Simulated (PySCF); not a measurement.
Someone meant to run WB97X/6-31G (PySCF) on H$_{2}$Cl$_{2}$FNSi (SMILES N[Si](F)(Cl)Cl), singlet, geometry from GFN2-xTB.

The PySCF input:
```python
from pyscf import gto, scf, dft

mol = gto.Mole()
mol.atom = '''
    N     1.835661   -0.428286    0.376285
    Si    0.163263   -0.146279    0.188942
    F    -0.496547   -0.882560    1.455825
    Cl   -0.187896    1.810400    0.307672
    Cl   -0.715859   -0.973216   -1.416381
    H     2.176254   -1.349882    0.594493
    H     2.521201    0.106690   -0.128050
'''
mol.basis = '6-31g'
mol.charge = 0
mol.spin = 0
mol.verbose = 4
mol.build()

mf = dft.RKS(mol)
mf.xc = 'wb97x'
mf.omega = 0
mf.kernel()
```

Output, abridged:

```
PySCF version 2.14.0

[INPUT] verbose = 4
[INPUT] num. atoms = 7
[INPUT] num. electrons = 66
[INPUT] charge = 0
[INPUT] spin (= nelec alpha-beta = 2S) = 0
[INPUT] symmetry False subgroup None
[INPUT] Mole.unit = angstrom
[INPUT] Symbol           X                Y                Z      unit          X                Y                Z       unit  Magmom
[INPUT]  1 N      1.835661000000  -0.428286000000   0.376285000000 AA    3.468896547545  -0.809343242985   0.711075594782 Bohr   0.0
[INPUT]  2 Si     0.163263000000  -0.146279000000   0.188942000000 AA    0.308522356275  -0.276427247775   0.357048633428 Bohr   0.0
[INPUT]  3 F     -0.496547000000  -0.882560000000   1.455825000000 AA   -0.938337837974  -1.667796688496   2.751110535295 Bohr   0.0
[INPUT]  4 Cl    -0.187896000000   1.810400000000   0.307672000000 AA   -0.355071979901   3.421160175913   0.581415816197 Bohr   0.0
[INPUT]  5 Cl    -0.715859000000  -0.973216000000  -1.416381000000 AA   -1.352777453805  -1.839111700045  -2.676572178038 Bohr   0.0
[INPUT]  6 H      2.176254000000  -1.349882000000   0.594493000000 AA    4.112524037489  -2.550907280480   1.123428952971 Bohr   0.0
[INPUT]  7 H      2.521201000000   0.106690000000  -0.128050000000 AA    4.764379394980   0.201614880230  -0.241979430251 Bohr   0.0

nuclear repulsion = 380.043282781154
number of shells = 35
number of NR pGTOs = 190
number of NR cGTOs = 61
basis = 6-31g
ecp = {}

******** <class 'pyscf.dft.rks.RKS'> ********
method = RKS
initial guess = minao
damping factor = 0
level_shift factor = 0
DIIS = <class 'pyscf.scf.diis.CDIIS'>
diis_start_cycle = 1
diis_space = 8
diis_damp = 0
SCF conv_tol = 1e-09
SCF conv_tol_grad = None
SCF max_cycles = 50
direct_scf = True
direct_scf_tol = 1e-13
XC library pyscf.dft.libxc version 7.1.2
    S. Lehtola, C. Steigemann, M. J. T. Oliveira, and M. A. L. Marques,  SoftwareX 7, 1–5 (2018)
XC functionals = wb97x
    J.-D. Chai and M. Head-Gordon,  J. Chem. Phys. 128, 084106 (2008)
radial grids:
    Treutler-Ahlrichs [JCP 102, 346 (1995); DOI:10.1063/1.469408] (M4) radial grids

becke partition: Becke, JCP 88, 2547 (1988); DOI:10.1063/1.454033
pruning grids: <function nwchem_prune>
grids dens level: 3
symmetrized grids: False
atomic radii adjust function: <function treutler_atomic_radii_adjust>
small_rho_cutoff = 0
Set gradient conv threshold to 3.16228e-05
Initial guess from minao.
tot grids = 104720
init E= -1435.67816392795
  HOMO = -0.703765438526405  LUMO = -0.292334747536295  gap/eV = 11.19560
cycle= 1 E= -1435.80895731362  delta_E= -0.131  |g|= 0.898  |ddm|= 3.51
  HOMO = -0.658279762135723  LUMO = -0.107111847698071  gap/eV = 14.99804
cycle= 2 E= -1435.97594421487  delta_E= -0.167  |g|= 0.307  |ddm|= 1.15
  HOMO = -0.71680164990977  LUMO = -0.0926673163700751  gap/eV = 16.98356
cycle= 3 E= -1435.99372460566  delta_E= -0.0178  |g|= 0.0423  |ddm|= 0.238
  HOMO = -0.707622622746401  LUMO = -0.0825614206806899  gap/eV = 17.00878
cycle= 4 E= -1435.99462126889  delta_E= -0.000897  |g|= 0.01  |ddm|= 0.0868
  HOMO = -0.707102786396881  LUMO = -0.0813666297649287  gap/eV = 17.02715
cycle= 5 E= -1435.99469255546  delta_E= -7.13e-05  |g|= 0.00244  |ddm|= 0.0272
  HOMO = -0.707549393800667  LUMO = -0.081409765177439  gap/eV = 17.03813
cycle= 6 E= -1435.99469696217  delta_E= -4.41e-06  |g|= 0.000523  |ddm|= 0.00736
  HOMO = -0.707348827177055  LUMO = -0.0813821935557635  gap/eV = 17.03342
cycle= 7 E= -1435.9946970883  delta_E= -1.26e-07  |g|= 0.000146  |ddm|= 0.000899
  HOMO = -0.707391688048205  LUMO = -0.0813881403367192  gap/eV = 17.03442
cycle= 8 E= -1435.99469710137  delta_E= -1.31e-08  |g|= 3.66e-05  |ddm|= 0.000323
  HOMO = -0.70738645510348  LUMO = -0.0813939447498369  gap/eV = 17.03412
cycle= 9 E= -1435.99469710231  delta_E= -9.4e-10  |g|= 7.8e-06  |ddm|= 9.18e-05
  HOMO = -0.707386606498263  LUMO = -0.0813945196534318  gap/eV = 17.03411
Extra cycle  E= -1435.99469710235  delta_E= -4.48e-11  |g|= 3.78e-06  |ddm|= 1.45e-05
converged SCF energy = -1435.99469710235
```

**Question.** What went wrong, and how is it mended?

**Answer.** mf.omega = 0 was set on a range-separated functional. The run ends without an error, but with the wrong result: -1435.99470 Eh against -1365.62083 Eh for the correct input (-70.37 Eh). Mend: drop the line.
```diff
 mf.xc = 'wb97x'
-mf.omega = 0
 mf.kernel()
```
